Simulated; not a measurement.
trans-Cr(acnac)2 (C₁₀H₁₆CrN₂O₂). Total charge 0; quintet. Geometry PBE-D4/def2-SVP; atoms count from 1.

```xyz
31

Cr   -0.0002    0.0000   -0.0011
O     0.5241    1.8731    0.1999
C    -0.2264    2.9208    0.3046
C     0.5228    4.2263    0.4478
C    -1.6315    2.9137    0.2936
C    -2.4389    1.7474    0.1650
C    -3.9447    1.9042    0.1696
N    -1.9221    0.5311    0.0407
H    -0.1482    5.1010    0.5314
H     1.1760    4.1826    1.3442
H     1.1950    4.3656   -0.4244
H    -2.1471    3.8783    0.3913
H    -4.2570    2.9583    0.2854
H    -4.3927    1.3157    0.9978
H    -4.3771    1.5156   -0.7764
H    -2.6255   -0.2148   -0.0431
O    -0.5242   -1.8732   -0.2024
C     0.2265   -2.9207   -0.3080
C    -0.5223   -4.2263   -0.4521
C     1.6316   -2.9133   -0.2967
C     2.4387   -1.7470   -0.1665
C     3.9445   -1.9043   -0.1637
N     1.9217   -0.5309   -0.0419
H     0.1490   -5.1002   -0.5414
H    -1.1902   -4.3689    0.4229
H    -1.1799   -4.1803   -1.3452
H     2.1474   -3.8777   -0.3954
H     4.2576   -2.9533   -0.3178
H     4.3676   -1.5548    0.8018
H     4.4009   -1.2830   -0.9626
H     2.6247    0.2152    0.0425
```

Single mean-field runs in def2-TZVP are fitted with def2-universal-jkfit.

Question: Estimate the Mulliken populations of the heavy atoms from the PBE0/def2-TZVP orbitals of the program.

Answer: 
| atom | charge (e) | spin (α − β) | d electrons |
| --- | --- | --- | --- |
| Cr1 | 0.69 | 4.13 | 4.54 |
| O2 | -0.51 | -0.04 | – |
| C3 | 0.43 | 0.03 | – |
| C4 | -0.38 | -0.01 | – |
| C5 | -0.47 | 0.01 | – |
| C6 | 0.32 | 0.05 | – |
| C7 | -0.42 | -0.01 | – |
| N8 | -0.46 | -0.11 | – |
| O17 | -0.51 | -0.04 | – |
| C18 | 0.43 | 0.03 | – |
| C19 | -0.38 | -0.01 | – |
| C20 | -0.47 | 0.01 | – |
| C21 | 0.32 | 0.05 | – |
| C22 | -0.42 | -0.01 | – |
| N23 | -0.46 | -0.11 | – |
Mulliken values depend strongly on the basis.

Question: Where does the spin sit?

Answer: Summed by element: Cr 4.13, O -0.08, C 0.15, N -0.22, H 0.03, of 4 unpaired in all. Largest on single atoms: Cr1 4.13, N23 -0.11, N8 -0.11.

Question: And the Mayer bond orders between heavy atoms (over 0.3)?

Answer: Cr1–O2 0.54 (1.96 Å); Cr1–N8 0.54 (1.99 Å); Cr1–O17 0.54 (1.96 Å); Cr1–N23 0.54 (1.99 Å); O2–C3 1.30 (1.29 Å); C3–C4 0.98 (1.51 Å); C3–C5 1.46 (1.41 Å); C5–C6 1.34 (1.42 Å); C6–C7 0.95 (1.51 Å); C6–N8 1.49 (1.33 Å); O17–C18 1.30 (1.29 Å); C18–C19 0.98 (1.51 Å); C18–C20 1.46 (1.41 Å); C20–C21 1.34 (1.42 Å); C21–C22 0.95 (1.51 Å); C21–N23 1.49 (1.33 Å).
